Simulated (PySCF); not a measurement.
Precursor series Ti CH3-Br. Gas-phase values, no solvent. One relaxed conformer stands for each flexible species; it need not be the lowest.

Calculation: B3LYP-D3(BJ)/def2-TZVP // PBE-D3(BJ)/def2-SVP run with PySCF 2.14.0. All candidates: neutral, multiplicity 1. B3LYP has the VWN-RPA correlation part, as in Gaussian. 

| Property | Value |
|---|---|
| HOMO–LUMO gap | 5.27 eV |
| HOMO | -8.19 eV |
| LUMO | -2.92 eV |

Question: Name which member has these values.
A) [Ti(CH3)2(Br)2]
B) [Ti(CH3)4]
C) [Ti(CH3)(Br)3]
D) [Ti(Br)4]

Answer: A, [Ti(CH3)2(Br)2]. The others give [Ti(Br)4]: 4.51 eV, -8.50 eV, -3.99 eV; [Ti(CH3)4]: 5.63 eV, -7.28 eV, -1.65 eV; [Ti(CH3)(Br)3]: 4.86 eV, -8.31 eV, -3.45 eV
